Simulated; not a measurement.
Results of a calculation; reference values are marked as such.
Q: Coulomb parameter of the 4f shell of neutral praseodymium in the model configuration [Xe] 4f1 5d2 6s2, as a second difference U = [E(n + 0.5) + E(n - 0.5) - 2 E(n)] / (0.5)^2 with all orbitals relaxed. "Bare": the charge of the atom changes with n. "Screened": the 5d shell takes up the change at fixed total charge, which measures U(4f,4f) + U(5d,5d) - 2 U(4f,5d). Level of theory: scalar-relativistic Kohn-Sham, SCAN, spin-unpolarised, spherical densities, finite nucleus; meta-GGA in the generalised Kohn-Sham scheme; Fermi nuclear charge, rms radius 4.8919 fm (a radial shooting solver on a logarithmic mesh with Libxc functionals). Estimate both.

A: U(bare) = 14.055 eV, U(screened by 5d) = 5.416 eV, against the Slater integral F0(4f,4f) = 26.174 eV with frozen orbitals. The step up makes a negative ion, whose loosely bound charge lowers the bare value.

Timing: 5 timed runs behind this took 0.21 to 0.46 s of wall time each (median 0.23 s), on one thread (processor not recorded).
